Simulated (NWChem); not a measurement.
|  | SMILES | formula | geometry optimised at |
|---|---|---|---|
| A | [SiH](F)(CO)F | CH4F2OSi | B3LYP/6-31G* (spherical d) |
| B | C1OC[SiH2]1 | C2H6OSi | PBE0/def2-SVP |
| C | O=C[SiH2]C | C2H6OSi | PBE0/def2-SVP |
| D | CC(=O)[SiH3] | C2H6OSi | PBE0/def2-SVP |

Rank by dipole moment, lowest first, as NWChem gives it at B3LYP/def2-TZVP. Flexible species stand in one conformer each, which need not be the lowest.

B (1.50 D), C (1.88 D), D (2.51 D), A (2.76 D)
